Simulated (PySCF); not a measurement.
A species of formula C4H12O2Si2 has this rotational fingerprint, computed with PBE0/pcSseg-1 in PySCF (dipole) on a GFN2-xTB geometry, gas phase:

| Quantity | Value |
| --- | --- |
| Rotational constants | A = 2755, B = 786.6, C = 715.6 MHz |
| Dipole components | \|μa\| = 1.52 D, \|μb\| = 1.43 D, \|μc\| = 0.00 D |
| Inertial defect | -119.68 u·Å² |
| κ | -0.93 |

Question: Which structure is it? (One computed conformer of each.)
A. `[CH3:1][CH:2]([CH3:3])[C:4](=[O:5])[O:6][SiH2:7][SiH3:8]` with C1–C2–C4–O5 119°, C2–C4–O6–Si7 180°, C4–O6–Si7–Si8 0°
B. `[SiH3:1][O:2][C@H:3]1[CH2:4][O:5][CH2:6][CH2:7][SiH2:8]1` with Si1–O2–C3–C4 143°, O2–C3–C4–O5 179°, C3–C4–O5–C6 -73°, C4–O5–C6–C7 73°, O5–C6–C7–Si8 -56°
C. `[SiH3:1][CH2:2][SiH:3]1[O:4][CH2:5][CH2:6][CH2:7][O:8]1` with Si1–C2–Si3–O4 -67°, C2–Si3–O4–C5 132°, Si3–O4–C5–C6 21°, O4–C5–C6–C7 -58°, C5–C6–C7–O8 61°
D. `[CH2:1]=[CH:2][CH2:3][Si:4]([OH:5])([OH:6])[SiH2:7][CH3:8]` with C1–C2–C3–Si4 -95°, C2–C3–Si4–O5 55°, C3–Si4–O5–H -37°, C3–Si4–O6–H 170°, C3–Si4–Si7–C8 49°
E. `[CH3:1][O:2][CH2:3][SiH2:4][SiH2:5][C:6]([CH3:7])=[O:8]` with C1–O2–C3–Si4 -171°, O2–C3–Si4–Si5 39°, C3–Si4–Si5–C6 25°, Si4–Si5–C6–C7 -132°

Answer: A. It is CC(C)C(=O)O[SiH2][SiH3], a near-prolate asymmetric top, point group Cs. The candidates at the same level (rigid rotor, commonest isotopes):

```json
{"SMILES": "CC(C)C(=O)O[SiH2][SiH3]", "A (MHz)": "2755", "B (MHz)": "786.6", "C (MHz)": "715.6", "μa (D)": "1.52", "μb (D)": "1.43", "μc (D)": "0.00", "Δ (u·Å²)": "-119.68", "point group": "Cs", "rotor": "near-prolate asymmetric top"}
{"SMILES": "C=CC[Si](O)(O)[SiH2]C", "A (MHz)": "2350", "B (MHz)": "765.0", "C (MHz)": "727.0", "μa (D)": "0.31", "μb (D)": "0.02", "μc (D)": "0.65", "Δ (u·Å²)": "-180.53", "point group": "C1", "rotor": "near-prolate asymmetric top"}
{"SMILES": "[SiH3]C[SiH]1OCCCO1", "A (MHz)": "2406", "B (MHz)": "932.3", "C (MHz)": "904.1", "μa (D)": "1.55", "μb (D)": "0.28", "μc (D)": "0.71", "Δ (u·Å²)": "-193.10", "point group": "C1", "rotor": "near-prolate asymmetric top"}
{"SMILES": "[SiH3]O[C@H]1COCC[SiH2]1", "A (MHz)": "2906", "B (MHz)": "818.4", "C (MHz)": "675.8", "μa (D)": "0.50", "μb (D)": "1.07", "μc (D)": "0.20", "Δ (u·Å²)": "-43.53", "point group": "C1", "rotor": "asymmetric top"}
{"SMILES": "COC[SiH2][SiH2]C(C)=O", "A (MHz)": "1501", "B (MHz)": "1294", "C (MHz)": "861.0", "μa (D)": "0.12", "μb (D)": "1.17", "μc (D)": "1.38", "Δ (u·Å²)": "-140.23", "point group": "C1", "rotor": "asymmetric top"}
```

`[SiH3]C[SiH]1OCCCO1` has C 26 % too high; `COC[SiH2][SiH2]C(C)=O` has B 65 % too high; `C=CC[Si](O)(O)[SiH2]C` has A 15 % too low; `[SiH3]O[C@H]1COCC[SiH2]1` has C 6 % too low. In the right answer the mirror of this Cs structure is the ab plane, so μc vanishes by symmetry (the 0.01 D computed is a residue). No structure here is proved a minimum.

Run times: 5 timed runs behind this (PBE0/pcSseg-1 NMR shielding; inputs of 20 atoms) needed 49 s to 2 min of wall time each (median 75 s), on one thread of various Arm Neoverse and Intel Xeon processors. The hosts were shared with other jobs.
